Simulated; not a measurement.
Start from `CC(C)(C)N` and change one atom or group to get `CC(C)(C)I`.

PBE0-D4/def2-TZVP geometries, multiplicity 1. Each molecule was computed in one conformer, which needn't be the lowest.

Elements past krypton have def2 core potentials.

```
                                                                                  property  `CC(C)(C)N`
                                                      HOMO–LUMO gap (PBE0/def2-TZVPP) / eV         7.69
ideal-gas entropy at 298 K and 1 bar (rigid rotor, harmonic PBE0-D4/def2-TZVP) / J/(mol·K)          324
                                            zero-point energy (PBE0-D4/def2-TZVP) / kJ/mol        390.0
                                                       HOMO energy (B3LYP/def2-TZVPP) / eV        -6.61
                                                   HOMO–LUMO gap (ωB97M-V/def2-TZVPP) / eV        11.53
                                                        HOMO energy (PBE0/def2-TZVPP) / eV        -6.84
```

Task: Give the same properties after the change, and the shifts. (An estimate is asked.)

Result: The calculation gave: 
```
                                                                                  property  `CC(C)(C)I`  shift
                                                      HOMO–LUMO gap (PBE0/def2-TZVPP) / eV         6.27  -1.42
ideal-gas entropy at 298 K and 1 bar (rigid rotor, harmonic PBE0-D4/def2-TZVP) / J/(mol·K)          337     13
                                            zero-point energy (PBE0-D4/def2-TZVP) / kJ/mol        319.0  -71.0
                                                       HOMO energy (B3LYP/def2-TZVPP) / eV        -6.85  -0.24
                                                   HOMO–LUMO gap (ωB97M-V/def2-TZVPP) / eV        10.39  -1.14
                                                        HOMO energy (PBE0/def2-TZVPP) / eV        -7.09  -0.25
```

With PBE0 the HOMO falls by 0.25 eV and the LUMO falls by 1.66 eV, so the gap narrows by about 1.41 eV. PBE moves the HOMO by -0.60 eV and ωB97M-V by -0.01 eV. The zero-point energy changes by -71.0 kJ/mol with -6 modes.

B3LYP here is the variant with VWN-RPA as its local correlation; programs differ in this.

Spin–orbit coupling is left out; it splits and shifts lone-pair levels of the heavy atoms by tenths of an eV.

Positive LUMOs are unbound, so they and the gaps depend on the basis.

Wall-clock times of runs on species here (14 to 16 atoms): PBE0-D4/def2-TZVPP single point (2 runs), 3.3 to 6.5 s each on 2 to 4 threads, plus one NVIDIA H100 GPU for one of the runs; B97M-V/def2-TZVPP single point (2 runs), 4.6 to 14 s each on 2 to 4 threads, plus one NVIDIA H100 GPU for one of the runs; PBE0-D4/def2-TZVP relaxation (2 runs), 23 to 34 s each on 2 to 4 threads, plus one NVIDIA H100 GPU for one of the runs; PBE0-D4/def2-TZVP vibrational analysis (2 runs), 2.2 to 5.1 min each on 2 to 4 threads, plus one NVIDIA H100 GPU for one of the runs. The processor was AMD EPYC 7R13 (where recorded). Some hosts and some GPUs were shared, and the program was a development build.
